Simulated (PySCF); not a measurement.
# Radial density of Hs⁸⁰⁺ (hassium, charge +80)

PBEsol, [Ar] 3d10, closed-shell 1S. All numbers are calculated (PySCF 2.14, scalar relativity by spin-free X2C-1e, in an even-tempered Gaussian basis (16 s from 30 bohr⁻², ratio 2.5; 13 p from 38 bohr⁻², ratio 2.5; 7 d from 38 bohr⁻², ratio 2.5; 4 f from 150 bohr⁻², ratio 2.7; 3 g from 230 bohr⁻², ratio 2.7)).

```tsv
r (bohr)	4πr²ρ (e/bohr)
0.0155	141.9
0.0261	202.1
0.0439	188.7
0.0739	162.0
0.124	151.4
0.209	17.36
0.352	0.1118
```

Densities and radii are taken from the X2C orbitals without a picture-change correction, which distorts them close to the nucleus.

Spin-orbit coupling, which splits the p, d and f shells strongly at this Z, is absent.
